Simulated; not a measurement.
All-electron atom: Pa4+ in [Rn] 5f1.

Method: Dirac Kohn-Sham, LDA (Slater exchange, VWN5 correlation), spin-unpolarised, spherical densities, finite nucleus; open shells are shared between the two j in proportion to 2j + 1; Fermi nuclear charge, rms radius 5.6995 fm; computed with a radial shooting solver on a logarithmic mesh with Libxc functionals.

Energy parts (eV):
| part | energy |
|---|---|
| total | -742060.13 |
| kinetic | 902062.31 |
| electron-nucleus | -1906045.37 |
| Hartree | 274272.74 |
| exchange-correlation | -12349.80 |

Orbitals (lengths in bohr, moments of r in powers of bohr; r(max) is where P^2 peaks):
orbital,occ.,eigenvalue (eV),r(max),<1/r>,<r^4>
1s1/2,2,-112583.7,0.008297,120.0,2.085e-07
2s1/2,2,-20973.58,0.04942,30.28,0.00002844
2p1/2,2,-20243.89,0.03533,30.27,0.00001627
2p3/2,4,-16622.75,0.04414,22.50,0.00003019
3s1/2,2,-5302.339,0.1394,11.03,0.001013
3p1/2,2,-4965.299,0.1290,10.95,0.0008585
3p3/2,4,-4133.615,0.1466,8.898,0.001347
3d3/2,4,-3587.931,0.1127,8.804,0.0008552
3d5/2,6,-3418.022,0.1174,8.385,0.0009736
4s1/2,2,-1368.173,0.3104,4.730,0.02072
4p1/2,2,-1216.002,0.3062,4.625,0.02112
4p3/2,4,-1000.125,0.3406,3.914,0.03193
4d3/2,4,-754.4244,0.3284,3.735,0.03377
4d5/2,6,-714.5760,0.3384,3.587,0.03790
4f5/2,6,-391.6656,0.2883,3.316,0.04146
4f7/2,8,-381.3895,0.2927,3.260,0.04386
5s1/2,2,-331.0543,0.6471,2.094,0.3805
5p1/2,2,-272.2164,0.6663,1.983,0.4595
5p3/2,4,-221.5157,0.7385,1.721,0.7010
5d3/2,4,-134.8435,0.8016,1.499,1.208
5d5/2,6,-127.3248,0.8256,1.444,1.369
5f5/2,0.428571,-38.4989,1.077,0.9502,9.322
5f7/2,0.571429,-37.6429,1.096,0.9312,10.05
6s1/2,2,-81.2749,1.372,0.9005,8.376
6p1/2,2,-63.6846,1.490,0.8084,12.64
6p3/2,4,-54.4396,1.667,0.7090,19.56
6d3/2,0,-32.8565,2.100,0.5421,55.58
6d5/2,0,-31.8605,2.164,0.5261,61.77
6f5/2,0,-15.1061,3.715,0.3205,518.0
6f7/2,0,-14.9882,3.758,0.3182,537.4
7s1/2,0,-29.8572,2.928,0.4217,148.6
7p1/2,0,-24.5430,3.277,0.3771,236.3
7p3/2,0,-22.2148,3.599,0.3443,332.8

The highest occupied level is 5f7/2 at -37.643 eV. The electron density at the nucleus is 5.698e+06 e/bohr^3.

Cost: the calculation behind this took 0.25 s on one thread of Intel Xeon Platinum 8488C. The host was shared with other jobs.
